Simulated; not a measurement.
A set of 12 reactions (ligand exchange), with CCSD(T)/CBS values in kJ/mol:

| reaction | ΔE |
| --- | --- |
| `CBC(C)Cl` + `CC(=O)O` → `CBOC(C)=O` + `CCCl` | -104.3 |
| `BOC(B)O` + `CC(O)[SeH]` → `B[Se]C(C)O` + `BOCO` | -142.0 |
| `CBC(C)Cl` + `OC=[Se]` → `CBOC=[Se]` + `CCCl` | -117.9 |
| `FC([SiH3])SS` + `COB(N)O` → `COB(N)O[SiH3]` + `FCSS` | -105.8 |
| `F[SiH]([SiH3])O[SiH3]` + `[NH2][Sn][OH]` → `[NH2][Sn][O][SiH3]` + `O[SiH](F)[SiH3]` | -7.8 |
| `C[CH2][Sn][Cl]` + CH₃SH → `C[S][Sn][Cl]` + `CC` | -138.4 |
| `B[SiH2]O[SiH2]F` + `N=C(O)[SiH3]` → `B/N=C(/O)[SiH3]` + `F[SiH2]O[SiH3]` | -132.9 |
| `O[BH][GaH][GeH3]` + `[SiH3]S` → `OBS[SiH3]` + `[GaH2][GeH3]` | -85.1 |
| `FC[SiH2]S` + `OCO` → `OCO[SiH2]S` + `CF` | -116.7 |
| `BNC(=N)F` + `OB1CO1` → `BOB1CO1` + `N=C(N)F` | 7.1 |
| `C[CH2][AlH][AlH][SiH3]` + `O[SiH3]` → `[SiH3][O][AlH][SiH3]` + `C[CH2][AlH2]` | -156.3 |
| `[CH3][Al]([F])[S][SiH3]` + `[OH][GaH][SH]` → `[SiH3][O][GaH][SH]` + `[CH3][Al]([F])[SH]` | -41.7 |

Gas-phase electronic energies from the program, PBE0-D4/def2-TZVP geometries. CBS: MP2 limit from def2 TZ/QZ plus the TZ coupled-cluster correction, frozen cores. This one scheme is used for every species. DFT in def2-TZVPP. B3LYP here is the variant with VWN-RPA as its local correlation; programs differ in this. Elements past krypton have def2 core potentials. For Ga, Ge, Se, Sn outer-core shells are correlated without core-valence functions, which leaves a few kJ/mol of doubt a bond. Scalar relativity is left out up to krypton. One conformer a species, not always the lowest. Close contacts that the SMILES don't draw, and that count in the energies: Cl···B 2.30 Å in `CBC(C)Cl`; B···O 1.72 Å in `BOC(B)O`.

Task: Give the mean, mean absolute and largest difference (level minus CCSD(T)/CBS, kJ/mol) for: PBE-D4, PBE0-D4, B3LYP-D4, ωB97M-V, B2PLYP, PBE, r2SCAN, SCS-MP2/def2-TZVPP, CCSD/def2-TZVPP, CCSD(T)/def2-TZVPP, HF/def2-QZVPP, MP2/def2-QZVPP, HF/CBS(def2), MP2/CBS(def2). (Best estimate.)

Result: The calculation gave: 
| level | mean | mean absolute | largest |
| --- | --- | --- | --- |
| PBE-D4 | 7.0 | 10.8 | 23.7 |
| PBE0-D4 | 4.2 | 6.7 | 17.7 |
| B3LYP-D4 | -3.3 | 4.0 | -12.9 |
| ωB97M-V | 0.4 | 3.5 | 10.8 |
| B2PLYP | -4.4 | 4.4 | -12.0 |
| PBE | 6.6 | 10.0 | 24.4 |
| r2SCAN | -0.3 | 4.7 | -11.6 |
| SCS-MP2/def2-TZVPP | -3.9 | 4.6 | -12.1 |
| CCSD/def2-TZVPP | -1.0 | 3.1 | 9.0 |
| CCSD(T)/def2-TZVPP | 0.1 | 1.6 | 5.8 |
| HF/def2-QZVPP | -13.6 | 14.9 | -34.6 |
| MP2/def2-QZVPP | -2.8 | 3.9 | -11.6 |
| HF/CBS(def2) | -13.8 | 15.1 | -34.9 |
| MP2/CBS(def2) | -2.6 | 4.2 | -11.3 |

The largest T1 diagnostic in the set is 0.017, for `CBOC=[Se]` (customary mark 0.02).

CCSD(T)/CBS is a level of theory with its own doubt, and the functionals carry their triple-zeta basis error, so these figures describe this set and don't rank the functionals.

Wall-clock times of runs on species here (5 to 15 atoms): PBE-D4/def2-TZVPP single point (46 runs), 0.4 to 5.5 s each on 2 to 4 threads, plus one NVIDIA H100 GPU for one of the runs; B97M-V/def2-TZVPP single point (34 runs), 0.9 to 21 s each on 2 to 4 threads; MP2/def2-QZVPP single point (40 runs), 4.1 to 48 s each on 2 to 4 threads, plus one NVIDIA H100 GPU for one of the runs; PBE0-D4/def2-TZVP vibrational analysis (33 runs), 7.5 s to 5 min each on 2 to 4 threads, plus one NVIDIA H100 GPU for one of the runs. They ran on various AMD EPYC, Arm Neoverse and Intel Xeon processors (where recorded). Some hosts and some GPUs were shared, and the program was a development build.
